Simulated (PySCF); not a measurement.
A species of formula C7H14O has this rotational fingerprint, computed with PBE0/pcSseg-1 in PySCF (dipole) on a GFN2-xTB geometry, gas phase:

- Rotational constants: A = 3335, B = 1438, C = 1127 MHz
- Dipole components: |μa| = 0.08 D, |μb| = 1.10 D, |μc| = 0.20 D
- Inertial defect: -54.47 u·Å²
- κ: -0.72

**Question.** Which candidate fits, each taken in the one conformer that was computed?
A. `[CH3:1][CH2:2][O:3]/[CH:4]=[C:5](/[CH3:6])[CH2:7][CH3:8]` with C1–C2–O3–C4 -173°, C2–O3–C4–C5 -179°, C4–C5–C7–C8 98°
B. `[CH3:1][C@H:2]([CH2:3][OH:4])[CH:5]1[CH2:6][CH2:7][CH2:8]1` with C1–C2–C3–O4 -63°, C2–C3–O4–H 60°, C1–C2–C5–C6 -168°, C2–C5–C6–C7 133°, C5–C6–C7–C8 -12°, C6–C7–C8–C5 12°, C2–C5–C8–C7 -133°
C. `[CH2:1]=[CH:2][CH2:3][C@H:4]([CH2:5][CH3:6])[O:7][CH3:8]` with C1–C2–C3–C4 -127°, C2–C3–C4–C5 60°, C3–C4–C5–C6 172°, C3–C4–O7–C8 -78°
D. `[CH3:1][O:2][C@@H:3]1[CH2:4][C@@H:5]([CH3:6])[C@@H:7]1[CH3:8]` with C1–O2–C3–C4 -77°, O2–C3–C4–C5 -127°, C3–C4–C5–C6 -108°, C4–C5–C7–C8 107°, O2–C3–C7–C5 129°
E. `[CH3:1][CH2:2]/[CH:3]=[CH:4]\[CH2:5][O:6][CH2:7][CH3:8]` with C1–C2–C3–C4 -111°, C3–C4–C5–O6 -54°, C4–C5–O6–C7 -78°, C5–O6–C7–C8 77°

**Answer.** D. It is CO[C@@H]1C[C@@H](C)[C@@H]1C, an asymmetric top, point group C1. The candidates at the same level (rigid rotor, commonest isotopes):

```json
{"SMILES": "CC/C=C\\COCC", "A (MHz)": "3383", "B (MHz)": "1089", "C (MHz)": "1061", "μa (D)": "0.37", "μb (D)": "0.25", "μc (D)": "0.84", "Δ (u·Å²)": "-137.00", "point group": "C1", "rotor": "near-prolate asymmetric top"}
{"SMILES": "C=CC[C@H](CC)OC", "A (MHz)": "2368", "B (MHz)": "1456", "C (MHz)": "1024", "μa (D)": "0.27", "μb (D)": "0.59", "μc (D)": "1.14", "Δ (u·Å²)": "-66.86", "point group": "C1", "rotor": "asymmetric top"}
{"SMILES": "CO[C@@H]1C[C@@H](C)[C@@H]1C", "A (MHz)": "3335", "B (MHz)": "1438", "C (MHz)": "1127", "μa (D)": "0.08", "μb (D)": "1.10", "μc (D)": "0.20", "Δ (u·Å²)": "-54.47", "point group": "C1", "rotor": "asymmetric top"}
{"SMILES": "CCO/C=C(/C)CC", "A (MHz)": "3483", "B (MHz)": "995.5", "C (MHz)": "827.0", "μa (D)": "0.90", "μb (D)": "0.86", "μc (D)": "0.43", "Δ (u·Å²)": "-41.71", "point group": "C1", "rotor": "asymmetric top"}
{"SMILES": "C[C@H](CO)C1CCC1", "A (MHz)": "3420", "B (MHz)": "1340", "C (MHz)": "1099", "μa (D)": "0.04", "μb (D)": "1.50", "μc (D)": "0.56", "Δ (u·Å²)": "-65.09", "point group": "C1", "rotor": "asymmetric top"}
```

`CC/C=C\COCC` has B 24 % too low; `C=CC[C@H](CC)OC` has A 29 % too low; `CCO/C=C(/C)CC` has B 31 % too low; `C[C@H](CO)C1CCC1` has B 7 % too low. No structure here is proved a minimum.

Run times: 5 timed runs behind this (PBE0/pcSseg-1 NMR shielding; inputs of 22 atoms) took 33 to 93 s of wall time each (median 36 s), on one thread of Arm Neoverse V1 or Intel Xeon Platinum 8488C (where recorded). Some hosts were shared with other jobs, which can slow a run.
